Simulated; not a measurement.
`F[CH]([AlH2])[SiH3]` + `CCNC` → `CC[N](C)[AlH2]` + `FC[SiH3]` at 500 K and 1 bar (ligand exchange at the Al–C bond).

Calculated with an electronic-structure code (gas phase, PBE0-D4/def2-TZVP geometries, no zero-point term in ΔE). CBS: MP2 limit from def2 TZ/QZ plus the TZ coupled-cluster correction, frozen cores. Each species was taken in one conformer, which may not be the lowest.

```csv
species,CCSD(T)/CBS energy (Eh),H − E (kJ/mol),S (J/(mol·K))
`F[CH]([AlH2])[SiH3]`,-672.50092,196.5,415.1
`CCNC`,-174.26710,357.3,359.1
`CC[N](C)[AlH2]`,-416.90182,379.3,423.3
`FC[SiH3]`,-429.90570,175.1,332.8
```

H − E and S are ideal-gas, rigid-rotor, harmonic terms from PBE0-D4/def2-TZVP, for one conformer and one mirror image of each species. 1 Eh = 2625.50 kJ/mol, R = 8.31446 J/(mol·K).

Q: By hand: ΔE, ΔH, ΔS and ΔG.

A: ΔE = (-416.90182) + (-429.90570) − (-672.50092) − (-174.26710) = -0.03950 Eh = -103.7 kJ/mol. Δ(H − E) = 379.3 + 175.1 − 196.5 − 357.3 = 0.6, so ΔH = -103.1 kJ/mol. ΔS = 423.3 + 332.8 − 415.1 − 359.1 = -18.1 J/(mol·K). ΔG = -103.1 − 500 × (-18.1)/1000 = -94.0 kJ/mol.

Q: By hand: the equilibrium constant, and the temperature at which ΔG would vanish if ΔH and ΔS stayed fixed.

A: log₁₀ K = −ΔG/(RT ln 10) = 9.8. ΔG = 0 at ΔH/ΔS = 5696 K, far beyond where these terms or the molecules hold.

ΔH outweighs TΔS. A doubt of 5 kJ/mol in ΔE shifts log₁₀ K by 0.5 here. Other conformers and mirror images would add mixing entropy, several J/(mol·K) or more a flexible species. These are equilibria of isolated gas molecules and say nothing of rates. Largest T1 diagnostic: 0.012 (customary marks: 0.02 for closed shells, 0.045 for open ones).

Wall-clock times of runs on species here (8 to 15 atoms): PBE0-D4/def2-TZVP relaxation (4 runs), 13 to 43 s each; PBE0-D4/def2-TZVP vibrational analysis (4 runs), 55 s to 3 min each. They ran on 2 to 4 threads of Arm Neoverse V1 or Arm Neoverse V2 (where recorded). Some hosts were shared, so the times are rough. The program was a development build.
